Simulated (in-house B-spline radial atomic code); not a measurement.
A calculation on an ion of nuclear charge 100.5 with 100 electrons: its settings, and results tabulated from the run. Level of theory: Dirac-Hartree-Fock, average of configuration, Fermi nucleus of rms radius 5.88517 fm; calculated with a radial B-spline atomic code at the basis-set limit.

Command:
```bash
python run_scf.py task.json out
```
Settings (nuclear radius in fm, mass in u):
```
Z                100.5
configuration    [Rn] 5f12 7s2
hamiltonian      dirac
method           hf
spin_polarised   False
nucleus          fermi
rms_radius       5.88517
atomic_mass      257.09511
speed_of_light   137.035999084
```

Output (hartree, bohr):
```
 radial grid: 80 intervals, B-splines of order 8, outer radius 60 bohr

 iter        energy (Eh)    residual
    1      -35322.686852    2.46e+00
    2      -35325.238135    2.29e-01
    3      -35325.935796    6.82e-02
    4      -35325.958570    2.96e-02
    5      -35325.960724    6.61e-03
    6      -35325.960982    1.70e-03
    7      -35325.961029    6.61e-04
    8      -35325.961045    8.14e-05
    9      -35325.961046    1.44e-05
   10      -35325.961046    5.01e-06
   11      -35325.961046    1.44e-07

 total energy                    -35325.96105
 kinetic                           45592.8914
 electron-nucleus                 -93369.1187
 electron-electron                 12450.2663

 orbital      occ     eigenvalue          <r>       <r^2>       <1/r>     <1/r^3>       <r^4>       r_max    small
 1s1/2      2.000     -5323.1044    0.0119078  0.00020197     144.868           - 1.20699e-07    0.006851  1.57e-01
 2s1/2      2.000     -1037.0085    0.0490497  0.00292725     37.4366           - 1.55832e-05     0.04217  3.77e-02
 2p1/2      2.000     -1002.3715    0.0391971  0.00197488     37.4414           - 8.66638e-06     0.02927  3.80e-02
 2p3/2      4.000      -781.6500    0.0506201  0.00312742     25.2547     48853.6 1.93098e-05     0.03933  3.08e-02
 3s1/2      2.000      -272.5305      0.12827   0.0190098      13.464           - 0.000552505      0.1197  1.31e-02
 3p1/2      2.000      -256.6525     0.119905   0.0169272     13.3761           - 0.000461443      0.1102  1.31e-02
 3p3/2      4.000      -204.1728     0.140252   0.0229168     10.1498       12641 0.000825082      0.1299  1.10e-02
 3d3/2      4.000      -179.6977     0.120477   0.0170468     10.0321     2258.62 0.000512932     0.09927  1.09e-02
 3d5/2      6.000      -169.7213     0.126321   0.0186137     9.44582     1645.13 0.000601087      0.1044  1.04e-02
 4s1/2      2.000       -74.8213     0.276704   0.0865829     5.76121           -   0.0107139      0.2654  4.90e-03
 4p1/2      2.000       -67.4078     0.273746   0.0854458     5.65334           -   0.0106738      0.2607  4.80e-03
 4p3/2      4.000       -52.9673     0.311399    0.110217     4.57938     3522.53   0.0176389      0.2972  4.05e-03
 4d3/2      4.000       -41.3270     0.305203    0.107306     4.39946     603.502   0.0176134      0.2841  3.82e-03
 4d5/2      6.000       -38.7559     0.316126     0.11489     4.19299     426.869   0.0201118      0.2943  3.63e-03
 5s1/2      2.000       -18.0201     0.566031    0.358194     2.58462           -    0.179295      0.5411  1.66e-03
 5p1/2      2.000       -14.8784     0.583404    0.382316     2.47253           -    0.208096      0.5521  1.56e-03
 5p3/2      4.000       -11.1595     0.661792    0.491677     2.07066      875.35    0.345096      0.6238  1.28e-03
 4f5/2      6.000       -23.4184     0.299061    0.103818     3.94385     110.124   0.0186356      0.2458  3.27e-03
 4f7/2      8.000       -22.7102     0.304273    0.107311     3.86659      101.85   0.0198363      0.2503  3.19e-03
 5d3/2      4.000        -6.4886     0.725083    0.597582     1.84775     128.191    0.540699      0.6603  1.05e-03
 5d5/2      6.000        -5.9209      0.75266    0.643768      1.7647     88.6293    0.628907      0.6836  9.85e-04
 6s1/2      2.000        -2.9014      1.25454     1.76335     1.07578           -     4.52735       1.141  4.03e-04
 6p1/2      2.000        -1.8658      1.38387     2.16047    0.965877           -     7.04534       1.229  3.32e-04
 6p3/2      4.000        -1.2327      1.66136     3.12588    0.777793     125.453     15.1748       1.442  2.26e-04
 5f5/2      5.143        -0.7599      1.04018      1.3134     1.27527     12.8772     3.60881       0.804  5.52e-04
 5f7/2      6.857        -0.6758      1.07705     1.41732     1.23421     11.4562     4.33687      0.8212  5.22e-04
 7s1/2      2.000        -0.3324      3.70798     15.5381    0.335507           -     374.245       3.152  3.91e-05
```


For the Dirac Hamiltonian the kinetic term is c α·p + (β - 1)c².

Run time: the calculation behind this needed 1.3 s (wall time) on one thread (processor not recorded).
